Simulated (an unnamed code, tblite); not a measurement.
Two members of one family (Series CuX(NH3)), computed with the unnamed code in the gas phase. A negative affinity means that the extra electron isn't bound at that geometry and level; within about 0.2 eV of zero the sign isn't settled. Binding counts from free atoms in the multiplicity of their measured ground term, without zero-point energy. Singlets are spin-restricted. Names give formal oxidation states. A dash marks a value that wasn't run or was left out as unsound. The structures are stationary points that may keep the symmetry of their start. Remarks come from the PBE and PBE0 runs and from stability tests at other levels; not every state was tested. A HOMO above zero means that the electron is unbound at that level and held by the basis, or that self-interaction error raises the level; the energy of removing that electron tells which.

First: Cu(NH3)(SeMe) (singlet, charge 0, PBE-D4/def2-SVP geometry).

Cartesian coordinates in Å:
```
Cu -0.478 -0.432 0.676
N -0.111 -2.346 0.894
H 0.861 -2.535 1.184
H -0.269 -2.884 0.029
H -0.718 -2.765 1.615
Se -0.960 1.752 0.496
C 0.251 2.219 -1.009
H 1.311 2.040 -0.747
H 0.117 3.299 -1.213
H -0.005 1.653 -1.924
```

```
               level  HOMO (eV)  LUMO (eV)  gap (eV)  vertical IE (eV)  vertical EA (eV)  binding per atom (eV)
   PBE-D4/def2-TZVPD      -3.92      -1.80      2.13                 –              0.08                   3.38
 r2SCAN-D4/def2-TZVP      -3.96      -0.99      2.98              6.80                 –                   3.31
r2SCAN-D4/def2-TZVPD      -4.06      -1.23      2.84                 –              0.00                   3.32
    PBE0-D4/def2-SVP      -4.50      -0.48      4.02                 –                 –                   3.33
   PBE0-D4/def2-TZVP      -4.83      -0.79      4.05              6.86                 –                   3.29
```

Metal–donor distances: 1 × N 1.96 Å, 1 × Se 2.24 Å. The relaxed triplet lies at 2.52 eV (r2SCAN-D4/def2-TZVP) to 3.05 eV (ωB97X-V/def2-TZVP) from the singlet. Remarks: HOMO above zero (-1 doublet).

Second: Cu(NH3)(OMe) (singlet, charge 0, PBE-D4/def2-SVP geometry).

```csv
atom,x (Å),y (Å),z (Å)
Cu1,-0.218,0.565,-0.154
N2,-1.117,1.270,-1.703
H3,-2.098,0.955,-1.770
H4,-0.657,0.988,-2.583
H5,-1.140,2.303,-1.703
O6,0.613,0.069,1.346
C7,1.043,-1.229,1.570
H8,0.225,-2.002,1.613
H9,1.562,-1.296,2.563
H10,1.787,-1.623,0.821
```

**Question.** Estimate the same table for the second.

**Answer.** 
```tsv
level	HOMO (eV)	LUMO (eV)	gap (eV)	vertical IE (eV)	vertical EA (eV)	binding per atom (eV)
PBE-D4/def2-TZVPD	-4.00	-1.77	2.23	–	-0.03	3.53
r2SCAN-D4/def2-TZVP	-4.02	-0.94	3.08	7.21	–	3.45
r2SCAN-D4/def2-TZVPD	-4.15	-1.19	2.96	–	-0.10	3.46
PBE0-D4/def2-SVP	-4.83	-0.39	4.44	–	–	3.47
PBE0-D4/def2-TZVP	-5.26	-0.71	4.55	7.34	–	3.41
```

Metal–donor distances: 1 × N 1.92 Å, 1 × O 1.79 Å. Remarks: HOMO above zero (-1 doublet).

Timing: 47 timed runs behind this (inputs of 10 atoms) took up to 55 s of wall time each (median 5.5 s), on 1 to 4 threads of AMD EPYC 7R13 or Arm Neoverse V1. For example: PBE0-D4/def2-SVP single point in the unnamed code (2 runs), 2.2 s each on 2 to 4 threads; PBE-D4/def2-TZVP single point in the unnamed code (3 runs), 3.1 to 5.5 s each on 4 threads; PBE-D4/def2-SVP relaxation in the unnamed code (2 runs), 7 to 10 s each on 2 to 4 threads; PBE0-D4/def2-TZVP single point in the unnamed code (6 runs), 4 to 26 s each on 2 to 4 threads; r2SCAN-D4/def2-TZVPD single point in the unnamed code (4 runs), 6 to 18 s each on 2 to 4 threads; wB97X-V/def2-TZVP single point in the unnamed code (2 runs), 10 to 55 s each on 4 threads. Each time covers all that its run computed. The hosts were shared, and the unnamed code was a development build.
